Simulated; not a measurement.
Reactions of `C[Se][AlH][BH]S`.

Isolated molecules relaxed with PBE0-D4/def2-TZVP; ΔE leaves out vibrations. CBS: MP2 limit from def2 TZ/QZ plus the TZ coupled-cluster correction, frozen cores. This one scheme is used for every species. DFT in def2-TZVPP. def2 core potentials past Kr. For Ge, Se, Sn outer-core shells are correlated without core-valence functions, which leaves a few kJ/mol of doubt a bond. Scalar relativity is left out up to krypton. Each species was taken in one conformer, which may not be the lowest.

```json
{"reaction": "`C[Se][AlH][BH]S` + `CO[SiH](F)OC` → `CO[SiH](F)[Se]C` + `C[O][AlH][BH]S`", "ωB97X-V (kJ/mol)": "47", "MP2/CBS(def2) (kJ/mol)": "47", "B2PLYP (kJ/mol)": "48", "ωB97M-V (kJ/mol)": "48"}
{"reaction": "`C[Se][AlH][BH]S` + CH₃OH → `COBS` + `C[Se][AlH2]`", "ωB97X-V (kJ/mol)": "-145", "MP2/CBS(def2) (kJ/mol)": "-144", "B2PLYP (kJ/mol)": "-149", "ωB97M-V (kJ/mol)": "-147"}
{"reaction": "`C[Se][AlH][BH]S` + `OO` → `OBS` + `C[Se][AlH][OH]`", "ωB97X-V (kJ/mol)": "-601", "MP2/CBS(def2) (kJ/mol)": "-644", "B2PLYP (kJ/mol)": "-620", "ωB97M-V (kJ/mol)": "-611"}
{"reaction": "`C[Se][AlH][BH]S` + `C[O][Ge]([O]C)([O]C)[O]C` → `C[O][Ge]([O]C)([O]C)[Se]C` + `C[O][AlH][BH]S`", "ωB97X-V (kJ/mol)": "-38", "MP2/CBS(def2) (kJ/mol)": "-41", "B2PLYP (kJ/mol)": "-41", "ωB97M-V (kJ/mol)": "-41"}
{"reaction": "`C[Se][AlH][BH]S` + `COB(F)F` → `C[Se]B(F)F` + `C[O][AlH][BH]S`", "ωB97X-V (kJ/mol)": "61", "MP2/CBS(def2) (kJ/mol)": "64", "B2PLYP (kJ/mol)": "62", "ωB97M-V (kJ/mol)": "64"}
{"reaction": "`C[Se][AlH][BH]S` + `[CH3][SnH2][Cl]` → `C[Se][SnH2][Cl]` + `[CH3][AlH][BH]S`", "ωB97X-V (kJ/mol)": "39", "MP2/CBS(def2) (kJ/mol)": "41", "B2PLYP (kJ/mol)": "39", "ωB97M-V (kJ/mol)": "39"}
```

Problem. Give the CCSD(T)/CBS values in the same order. (An estimate is asked.)

Solution. The calculation gave: 49, -139, -614, -36, 66, 41 kJ/mol.

Largest T1 diagnostic: 0.015, for `C[O][AlH][BH]S`.

Wall-clock times of runs on species here (4 to 21 atoms): PBE0-D4/def2-TZVPP single point (17 runs), 0.45 to 4.9 s each on 2 to 6 threads, plus one NVIDIA H100 GPU for 4 of the runs; PBE0-D4/def2-TZVP vibrational analysis (10 runs), 4 s to 2.9 min each on 2 to 4 threads. They ran on various AMD EPYC, Arm Neoverse and Intel Xeon processors (where recorded). Some hosts and some GPUs were shared, so the times are rough. The program was a development build.
